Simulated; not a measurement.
Reactions of `CSC(O)[SiH3]`.

Program: an electronic-structure code. Geometries: PBE0-D4/def2-TZVP. ΔE: electronic, gas phase. CBS: MP2 limit from def2 TZ/QZ plus the TZ coupled-cluster correction, frozen cores. This one scheme is used for every species. Functionals use def2-TZVPP. def2 core potentials past Kr. For Ga, In, Sn outer-core shells are correlated without core-valence functions, which leaves a few kJ/mol of doubt a bond. Scalar relativity is left out up to krypton. One conformer a species, not always the lowest.

| reaction | HF/CBS(def2) (kJ/mol) | PBE0-D4 (kJ/mol) | CCSD(T)/CBS(def2) (kJ/mol) |
| --- | --- | --- | --- |
| `CSC(O)[SiH3]` + `[CH3][In]([OH])[F]` → `[CH3][In]([F])[O][SiH3]` + `CSCO` | -170 | -126 | -135 |
| `CSC(O)[SiH3]` + `O[SiH]` → `[SiH]O[SiH3]` + `CSCO` | -155 | -115 | -121 |
| `CSC(O)[SiH3]` + `[CH3][Ga]([CH3])[OH]` → `[CH3][Ga]([CH3])[O][SiH3]` + `CSCO` | -166 | -127 | -133 |
| `CSC(O)[SiH3]` + `CCCS` → `CCCSC` + `OC([SiH3])S` | 7 | 5 | 6 |
| `CSC(O)[SiH3]` + `CNCF` → `CN([SiH3])CF` + `CSCO` | -80 | -64 | -68 |
| `CSC(O)[SiH3]` + `CB(O)F` → `CB(F)O[SiH3]` + `CSCO` | -143 | -104 | -112 |
| `CSC(O)[SiH3]` + `[OH][SnH]([OH])[Cl]` → `C[O][SnH]([OH])[Cl]` + `OC([SiH3])S` | 49 | 62 | 61 |
| `CSC(O)[SiH3]` + `B[Si](O)(F)Cl` → `B[Si](F)(Cl)O[SiH3]` + `CSCO` | -163 | -123 | -131 |
| `CSC(O)[SiH3]` + H₂O → `OC(O)[SiH3]` + CH₃SH | -3 | 21 | 27 |

Largest T1 diagnostic: 0.016, for `O[SiH]`.

Wall times of runs on species here: PBE0-D4/def2-TZVP vibrational analysis (17 runs), 0.8 s to 4.7 min each. They ran on 2 to 4 threads of various AMD EPYC, Arm Neoverse and Intel Xeon processors (where recorded), plus one NVIDIA H100 GPU for 2 of the runs. Some shared hosts and GPUs; development build.
